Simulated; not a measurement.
Reactions of C2H5NSi, SMILES `NC#C[SiH3]`.

Computed with an electronic-structure code on PBE0-D4/def2-TZVP structures; ΔE is electronic, products minus reactants. CCSD(T)/CBS adds triple-zeta CCSD(T) − MP2 to the extrapolated MP2 energy (def2 sets, frozen cores). This one scheme is used for every species. def2 core potentials past Kr. For As, Sn, Te outer-core shells are correlated without core-valence functions, which leaves a few kJ/mol of doubt a bond. Scalar relativity is left out up to krypton. One conformer a species, not always the lowest.

Q: Order these by ΔE at CCSD(T)/CBS, lowest first. (Estimate.)
A. `NC#C[SiH3]` + `CC(F)S` → `CC(F)S[SiH3]` + `C#CN`
B. `NC#C[SiH3]` + `C[AsH]C` → `C[AsH]C[SiH3]` + `C#CN`
C. `NC#C[SiH3]` + H₂Te → `NC#C[TeH]` + SiH₄
D. `NC#C[SiH3]` + `[NH2][SnH3]` → `[SiH3][NH][SnH3]` + `C#CN`
E. `NC#C[SiH3]` + `[BH2][AlH][OH]` → `[BH2][AlH][O][SiH3]` + `C#CN`

A: E (-15.0 kcal/mol), D (-3.6 kcal/mol), A (-1.5 kcal/mol), B (+10.3 kcal/mol), C (+14.2 kcal/mol).

Largest T1 diagnostic: 0.013, for `NC#C[SiH3]`.

Wall-clock times of runs on species here: PBE0-D4/def2-TZVP vibrational analysis (12 runs), 1.5 s to 4.3 min each. They ran on 2 to 4 threads of various AMD EPYC, Arm Neoverse and Intel Xeon processors (where recorded). Some shared hosts; development build.
